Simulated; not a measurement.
Species: CH$_{5}$BN$_{2}$, SMILES `N/B=C/N` (charge 0, multiplicity 1), formula CH₅BN₂.

Problem. How many basis functions does frozen-core CCSD(T)/cc-pVTZ // B3LYP-D3(BJ)/def2-TZVP use, how many core orbitals are frozen, and how many electrons are correlated?

Solution. 190 basis functions and 4 frozen orbitals, which leaves 22 correlated electrons. Core time is of the order of minutes.
